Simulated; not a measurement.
Results of a calculation; reference values are marked as such.
Ti V, configuration [Ar]. Level of theory: non-relativistic Kohn-Sham, revTPSS, spin-polarised, spherical densities, point nucleus; meta-GGA in the generalised Kohn-Sham scheme (a radial shooting solver on a logarithmic mesh with Libxc functionals).

Normalised radial functions P(r) = r R(r), r in bohr:

r,3d
0.007543,0.0000
0.009513,0.0001
0.01209,0.0001
0.01537,0.0003
0.01939,0.0005
0.02465,0.0010
0.03133,0.0019
0.03983,0.0038
0.05023,0.0071
0.06386,0.0133
0.08118,0.0244
0.1024,0.0429
0.1301,0.0747
0.1654,0.1253
0.2103,0.2012
0.2652,0.3031
0.3372,0.4384
0.4286,0.5959
0.5406,0.7497
0.6872,0.8777
0.8736,0.9285
1.111,0.8746
1.401,0.7326
1.78,0.5207
2.263,0.3065
2.854,0.1456
3.629,0.0491

3d (empty): eigenvalue -51.995 eV, 0 radial nodes, <r> = 1.15 bohr, 90 % of the charge inside 1.85 bohr.

Timing: the calculation behind this took 0.17 s of wall time on one thread (processor not recorded).
